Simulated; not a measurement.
C$_{2}$H$_{8}$AlO, charge -1, singlet, geometry from GFN2-xTB of the parent state (such geometries of metal compounds can be far from the true shape) (a state made from the parent by changing its charge) (a gas-phase anion, which may not be bound at this level); the program with MP2/STO-3G.

The input:
Input:
```yaml
crystal:
  periodic: [false, false, false]
  atoms:
    - {symbol: Al, position_ang: [0.37326732, 0.42820568, 0.46342163]}
    - {symbol: C, position_ang: [1.62897759, -0.32086669, -0.96640313]}
    - {symbol: H, position_ang: [1.24290356, -1.17798588, -1.53330891]}
    - {symbol: H, position_ang: [2.56654790, -0.65962011, -0.51613904]}
    - {symbol: H, position_ang: [1.91250369, 0.43658968, -1.70770717]}
    - {symbol: C, position_ang: [-0.81872061, -0.93889728, 1.41405014]}
    - {symbol: H, position_ang: [-1.12044398, -1.81510326, 0.82339807]}
    - {symbol: H, position_ang: [-1.74299126, -0.49057864, 1.79983111]}
    - {symbol: H, position_ang: [-0.30011771, -1.34194572, 2.28964993]}
    - {symbol: O, position_ang: [-1.17497082, 0.74401284, -0.89845558]}
    - {symbol: H, position_ang: [-1.18642249, 1.16300405, -1.76518906]}
    - {symbol: H, position_ang: [-1.68623006, -0.07455286, -0.91325369]}
basis:
  gaussian:
    orbitals: STO-3G
total_charge: -1
magnetization: {spin_polarized: false}
correlation: {method: mp2}
```

### Question
Predict the main parts of the log of this run.

### Answer

```
Functional definition: HF
412 factors; integrals over basis functions are off by at most 5.5e-5 eV
mean field evaluation 1: about -10665.4366 eV, gradient 1.5e1 eV
mean field evaluation 2: about -10665.5954 eV, gradient 1.5e1 eV
mean field evaluation 4: about -10666.7289 eV, gradient 8.1e-1 eV
mean field evaluation 8: about -10666.7322 eV, gradient 2.2e-5 eV
mean field -10666.73223613 eV, -391.9951795072 hartree, gradient 8.1e-7 eV, S^2 0.000000; 0 other end points of the search recorded, 0 dependent functions left out
8 core orbitals not correlated
reference -10666.73223613 eV, -391.9951795072 hartree; 13, 13 occupied and 11, 11 virtual orbitals, 412 factors
second order -4.42915335 eV of doubles, -0.00000000 eV of singles
Total energy: -10671.16138948 eV, -392.1579478905 hartree
```
